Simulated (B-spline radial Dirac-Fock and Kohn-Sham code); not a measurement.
**Magnetic form factor of the 5d shell of Ds⁴⁰⁺**

System: the Ds⁴⁰⁺ ion in the configuration [Xe] 4f14 5d2 (predicted ground configuration).

Input of the calculation (task.json; shells as n, l, electrons):

```json
{"items": [{
  "Z": 110,
  "q": 40,
  "cfg": [[1, 0, 2], [2, 0, 2], [2, 1, 6], [3, 0, 2], [3, 1, 6], [3, 2, 10], [4, 0, 2], [4, 1, 6], [4, 2, 10], [4, 3, 14], [5, 0, 2], [5, 1, 6], [5, 2, 2]],
  "A": 282,
  "rrms": 6.0522,
  "do": ["scatter"],
  "s": [0.0, 0.06, 0.07, 0.09, 0.11, 0.14, 0.17, 0.21, 0.26, 0.32, 0.4, 0.49, 0.61, 0.75, 0.93, 1.15, 1.42, 1.76, 2.17, 2.69, 3.32, 4.11, 5.08],
  "pz": [0, 0.1, 0.2, 0.3, 0.4, 0.5, 0.6, 0.8, 1.0, 1.2, 1.4, 1.6, 1.8, 2.0, 2.5, 3.0, 4.0, 5.0, 7.0, 10.0, 15.0, 20.0, 30.0, 40.0, 60.0, 100.0],
  "hv_scatter": [1000, 2000, 8047.8, 10000, 20000, 30000, 50000, 1000000]
}]}
```

Run with: `python xray_run.py task.json out`

These are calculated numbers from a B-spline atomic structure program; the model is configuration-average Dirac-Fock orbitals. ⟨j_K⟩ is the integral of the 5d radial density with the spherical Bessel function j_K(4πsr), s = sin θ/λ.

```
s (Å⁻¹)     ⟨j0⟩    ⟨j2⟩    ⟨j4⟩
      0   1.0000  0.0000  0.0000
   0.06   0.9916  0.0034  0.0000
   0.07   0.9885  0.0046  0.0000
   0.09   0.9811  0.0075  0.0000
   0.11   0.9719  0.0112  0.0000
   0.14   0.9548  0.0179  0.0001
   0.17   0.9340  0.0261  0.0002
   0.21   0.9007  0.0390  0.0005
   0.26   0.8512  0.0578  0.0012
   0.32   0.7820  0.0834  0.0027
    0.4   0.6775  0.1203  0.0062
   0.49   0.5510  0.1614  0.0128
   0.61   0.3833  0.2076  0.0267
   0.75   0.2120  0.2393  0.0496
   0.93   0.0582  0.2369  0.0848
   1.15  -0.0207  0.1800  0.1218
   1.42  -0.0075  0.0827  0.1359
```

Radial moments of the shell: ⟨r²⟩ = 0.3187, ⟨r⁴⟩ = 0.1400, ⟨r⁶⟩ = 0.07688 in powers of bohr.
